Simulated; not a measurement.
Reactions of CH₄ClFOSSi, SMILES `O[Si](F)(Cl)CS`.

Computed with an electronic-structure code on PBE0-D4/def2-TZVP structures; ΔE is electronic, products minus reactants. CCSD(T)/CBS is the MP2 limit (def2-TZVPP, def2-QZVPP) plus CCSD(T) − MP2 in def2-TZVPP, frozen cores. This one scheme is used for every species. Each species was taken in one conformer, which may not be the lowest.

(1) Order these by ΔE at CCSD(T)/CBS, lowest first. (Best estimate.)
A. `O[Si](F)(Cl)CS` + `CO[SiH2][SiH3]` → `O[SiH](F)CS` + `CO[SiH2][SiH2]Cl`
B. `O[Si](F)(Cl)CS` → `F[Si]Cl` + `OCS`
C. `O[Si](F)(Cl)CS` + H₂ → `O[SiH](F)CS` + HCl
D. `O[Si](F)(Cl)CS` → `CO[Si](F)(S)Cl`
E. `O[Si](F)(Cl)CS` + NH₃ → `N[Si](O)(F)Cl` + CH₃SH
F. `O[Si](F)(Cl)CS` + HCl → `O[Si](F)(Cl)Cl` + CH₃SH
G. `O[Si](F)(Cl)CS` → `O[Si]Cl` + `FCS`
H. `O[Si](F)(Cl)CS` + H₂O → `O[Si](O)(F)Cl` + CH₃SH

Largest T1 diagnostic: 0.014, for `F[Si]Cl`.

Answers

(1) H (-101.7 kJ/mol), F (-85.5 kJ/mol), E (-63.1 kJ/mol), D (-9.9 kJ/mol), A (+20.8 kJ/mol), C (+92.3 kJ/mol), B (+362.5 kJ/mol), G (+381.7 kJ/mol).

Wall-clock times of runs on species here: PBE0-D4/def2-TZVP vibrational analysis (13 runs), 0.15 s to 3.2 min each. They ran on 2 to 4 threads of various AMD EPYC, Arm Neoverse and Intel Xeon processors (where recorded). Some shared hosts; development build.
